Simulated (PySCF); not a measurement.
# Relativistic effects on the NMR shieldings of MoCp(NO)2F, C5H5FMoN2O2

Geometry (Å), atoms numbered from 1 in this order:
```xyz
16

Mo   -0.0967   -0.1726   -0.9511
C    -1.2911    0.0081    1.0992
C    -0.2587    0.9982    1.0448
C     0.9894    0.3298    1.0379
C     0.7379   -1.0784    1.0877
C    -0.6651   -1.2607    1.1338
H    -2.3633    0.1981    1.1194
H    -0.4104    2.0771    1.0221
H     1.9704    0.8033    1.0094
H     1.4903   -1.8658    1.0982
H    -1.1800   -2.2203    1.1146
N     1.4631    0.0418   -1.8387
O     2.5415    0.3207   -2.1803
N    -0.8251    1.2330   -1.8223
O    -1.2218    2.2760   -2.1559
F    -0.9148   -1.7222   -1.7525
```

Level of theory for the GIAO shieldings: PBE0/pcSseg-1 (x2c-TZVPall-2c with s functions decontracted on Mo), no solvent, Gaussian nuclear model, PBE0-D3(BJ)/def2-SVP geometry (PySCF integrals, density fitting).

Equivalent atoms are averaged.

Isotropic shieldings, spin-free X2C:
| atoms | σ (ppm) |
| --- | --- |
| Mo1 | 388 |
| F16 | 335.0 |
| O13/O15 | -564.8 |
| N12/N14 | -395.0 |
| C2/C3/C4/C5/C6 | 76.1 |
| H7/H8/H9/H10/H11 | 25.42 |

Task: What does spin–orbit coupling add to each value?

Result: 
```json
{"atoms": "Mo1", "place against the nearest atom past Zn": "itself", "spin change": "+416", "σ, full (ppm)": "804"}
{"atoms": "F16", "place against the nearest atom past Zn": "bonded", "spin change": "+8.1", "σ, full (ppm)": "343.2"}
{"atoms": "O13/O15", "place against the nearest atom past Zn": "2 bonds away", "spin change": "+3.0", "σ, full (ppm)": "-561.9"}
{"atoms": "N12/N14", "place against the nearest atom past Zn": "bonded", "spin change": "+5.3", "σ, full (ppm)": "-389.7"}
{"atoms": "C2/C3/C4/C5/C6", "place against the nearest atom past Zn": "bonded", "spin change": "+0.7", "σ, full (ppm)": "76.8"}
{"atoms": "H7/H8/H9/H10/H11", "place against the nearest atom past Zn": "2 bonds away", "spin change": "-0.06", "σ, full (ppm)": "25.36"}
```

Spin change: spin–orbit X2C less spin-free X2C; at a heavy nucleus it also holds the spin-dependent field terms, which shield all compounds of the element alike (a few ppm at F already). Among H and C the largest spin change is at C2/C3/C4/C5/C6 (bonded): shielded by 0.7 ppm, so its chemical shift falls against a spin-free estimate.

Task: How much does spin–orbit coupling lower the total energy, and what happens to the HOMO–LUMO gap?

Result: With screened-nuclear spin–orbit coupling the energy falls by 7.2 eV, nearly all of it in the cores of the heavy atoms; the gap goes from 3.53 to 3.52 eV.

Cost: of two timed runs behind this (inputs of 16 atoms), the shorter needed 1.9 min of wall time and the longer 7.2 min, on one thread of Intel Xeon 6975P-C. The hosts were shared, so the times are rough.
